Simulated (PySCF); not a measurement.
**Frontier levels across methods**

Species: C2H8O2Si.
Atom-mapped SMILES: `[CH3:1][O:2][CH2:3][O:4][SiH3:5]` (hydrogens: H6, H7, H8 on C1; H9, H10 on C3; H11, H12, H13 on Si5)

Structure used (PBE0-D3(BJ)/def2-SVP), in Å, numbered top down from 1:
```
atom  x, y, z in Å
C1    -1.659    0.169   -0.846
O2    -0.670   -0.814   -0.691
C3    -0.231   -0.978    0.613
O4     0.535    0.095    1.065
Si5    1.845    0.664    0.184
H6    -1.310    1.164   -0.520
H7    -1.915    0.216   -1.913
H8    -2.571   -0.085   -0.272
H9     0.359   -1.912    0.615
H10   -1.084   -1.081    1.311
H11    2.638    1.494    1.132
H12    1.415    1.511   -0.968
H13    2.665   -0.480   -0.318
```

Basis pcSseg-2 throughout (PySCF), one geometry. One conformer (not necessarily the lowest) at the PBE0-D3(BJ)/def2-SVP geometry, without solvent, vibrations or thermal averaging.

Q: How do the orbital energies, the gap and the dipole change with the method?

A: 
```json
{"method": "BLYP", "kind": "GGA", "HOMO (eV)": "-6.49", "LUMO (eV)": "-0.49", "gap (eV)": "6.00", "μ (D)": "0.77", "SCF cycles": "16"}
{"method": "OPBE", "kind": "GGA", "HOMO (eV)": "-6.50", "LUMO (eV)": "-0.40", "gap (eV)": "6.11", "μ (D)": "0.74", "SCF cycles": "16"}
{"method": "PBE", "kind": "GGA", "HOMO (eV)": "-6.56", "LUMO (eV)": "-0.61", "gap (eV)": "5.95", "μ (D)": "0.76", "SCF cycles": "16"}
{"method": "B97-D", "kind": "GGA", "HOMO (eV)": "-6.60", "LUMO (eV)": "-0.43", "gap (eV)": "6.17", "μ (D)": "0.77", "SCF cycles": "15"}
{"method": "BP86", "kind": "GGA", "HOMO (eV)": "-6.67", "LUMO (eV)": "-0.60", "gap (eV)": "6.08", "μ (D)": "0.77", "SCF cycles": "16"}
{"method": "LDA", "kind": "LDA", "HOMO (eV)": "-6.70", "LUMO (eV)": "-0.85", "gap (eV)": "5.85", "μ (D)": "0.76", "SCF cycles": "15"}
{"method": "KT2", "kind": "GGA", "HOMO (eV)": "-6.72", "LUMO (eV)": "-0.71", "gap (eV)": "6.01", "μ (D)": "0.73", "SCF cycles": "16"}
{"method": "KT3", "kind": "GGA", "HOMO (eV)": "-6.72", "LUMO (eV)": "-0.63", "gap (eV)": "6.10", "μ (D)": "0.73", "SCF cycles": "16"}
{"method": "B97-2", "kind": "global hybrid", "HOMO (eV)": "-7.87", "LUMO (eV)": "0.26", "gap (eV)": "8.13", "μ (D)": "0.75", "SCF cycles": "14"}
{"method": "B3LYP", "kind": "global hybrid", "HOMO (eV)": "-7.92", "LUMO (eV)": "-0.01", "gap (eV)": "7.91", "μ (D)": "0.76", "SCF cycles": "13"}
{"method": "PBE0", "kind": "global hybrid", "HOMO (eV)": "-8.15", "LUMO (eV)": "0.22", "gap (eV)": "8.37", "μ (D)": "0.74", "SCF cycles": "14"}
{"method": "mPW1PW91", "kind": "global hybrid", "HOMO (eV)": "-8.18", "LUMO (eV)": "0.22", "gap (eV)": "8.40", "μ (D)": "0.75", "SCF cycles": "13"}
{"method": "CAM-B3LYP", "kind": "range-separated hybrid", "HOMO (eV)": "-9.62", "LUMO (eV)": "1.08", "gap (eV)": "10.71", "μ (D)": "0.76", "SCF cycles": "13"}
{"method": "BHandHLYP", "kind": "global hybrid", "HOMO (eV)": "-9.71", "LUMO (eV)": "0.96", "gap (eV)": "10.67", "μ (D)": "0.75", "SCF cycles": "13"}
{"method": "wB97X-D", "kind": "range-separated hybrid", "HOMO (eV)": "-10.07", "LUMO (eV)": "1.95", "gap (eV)": "12.02", "μ (D)": "0.76", "SCF cycles": "13"}
{"method": "LC-wPBE", "kind": "range-separated hybrid", "HOMO (eV)": "-10.94", "LUMO (eV)": "2.23", "gap (eV)": "13.16", "μ (D)": "0.77", "SCF cycles": "13"}
{"method": "HF", "kind": "Hartree–Fock", "HOMO (eV)": "-12.15", "LUMO (eV)": "2.72", "gap (eV)": "14.87", "μ (D)": "0.77", "SCF cycles": "10"}
```

The HOMO spans 5.67 eV, from BLYP down to HF, and the gap runs from 5.85 eV (LDA) to 14.87 eV (HF). Over the methods BLYP (0 %), OPBE (0 %), PBE (0 %), B97-D (0 %), BP86 (0 %), LDA (0 %), KT2 (0 %), KT3 (0 %), B97-2 (21 %), B3LYP (20 %), PBE0 (25 %), mPW1PW91 (25 %), BHandHLYP (50 %), HF (100 %), a straight line through the gap against the share of exact exchange rises by 0.89 eV for each 10 % (correlation coefficient 0.999). The dipole ranges from 0.73 D (KT3) to 0.77 D (B97-D). This basis has no diffuse functions.

Timing: 17 timed runs behind this (inputs of 13 atoms) took 21 to 66 s of wall time each (median 47 s), on one thread of Arm Neoverse V1 or Arm Neoverse V2. For example: HF/pcSseg-2 NMR shielding, 21 s; LDA/pcSseg-2 NMR shielding, 38 s; B97-2/pcSseg-2 NMR shielding, 39 s; PBE/pcSseg-2 NMR shielding, 48 s; OPBE/pcSseg-2 NMR shielding, 48 s; LC-wPBE/pcSseg-2 NMR shielding, 66 s. This isn't a like-for-like benchmark. The hosts were shared with other jobs.
